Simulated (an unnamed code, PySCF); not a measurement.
CF₃O₂S (SMILES O=[S](=O)C(F)(F)F), doublet (typed; the unrestricted solution is spin-contaminated), at a GFN2-xTB geometry. Base run: MP2/STO-3G (PySCF).

Here is a job for PySCF.
```python
from pyscf import gto, scf, mp

mol = gto.M(
    atom='''
O     1.367582   -1.429716    0.045122
S     1.110873   -0.065506   -0.335702
O     1.645659    0.981520    0.494802
C    -0.927084    0.110382   -0.018583
F    -1.170595   -0.099729    1.258641
F    -1.310479    1.327122   -0.367636
F    -1.554191   -0.786130   -0.761744
''',
    basis='sto-3g',
    charge=0,
    spin=1,
    verbose=4,
)

mf = scf.UHF(mol)
mf.kernel()

pt = mp.MP2(mf)
pt.kernel()
print('E(MP2) = %.10f' % pt.e_tot)
```

The same geometry, method and basis name were run in the unnamed code and PySCF, at each program's defaults and at the settings that a row names. The base is PySCF at its defaults. Differences at the defaults can come from grids, fitting, cores and function types together. The rows with settings made alike still differ; the cause (another SCF solution, basis table, core potential or functional code) wasn't traced.

```json
[
 {"code and settings": "PySCF, defaults (exact integrals, spherical functions, all electrons correlated)", "ΔE vs base (mEh)": "0.000", "basis functions": "39", "E (Eh)": "-872.29416", "SCF cycles": "18", "SCF-reference dipole (D)": "1.74", "outcome": "converged"},
 {"code and settings": "unnamed code, defaults (factorised integrals, spherical functions, frozen core)", "ΔE vs base (mEh)": "23.439", "basis functions": "39", "E (Eh)": "-872.27072", "SCF cycles": "-", "SCF-reference dipole (D)": "-", "outcome": "another SCF solution"},
 {"code and settings": "PySCF, frozen core", "ΔE vs base (mEh)": "1.605", "basis functions": "39", "E (Eh)": "-872.29255", "SCF cycles": "18", "SCF-reference dipole (D)": "1.74", "outcome": "converged"},
 {"code and settings": "unnamed code, high accuracy, frozen core", "ΔE vs base (mEh)": "23.423", "basis functions": "39", "E (Eh)": "-872.27074", "SCF cycles": "-", "SCF-reference dipole (D)": "-", "outcome": "another SCF solution"}
]
```

A guess, shift, damping, solver or small numerical setting can't move a converged solution much, so rows marked as another SCF solution ended in a different state.

Open shells are given as the SCF converged; they aren't shown to be the lowest states, and a large step between rows can be another state.
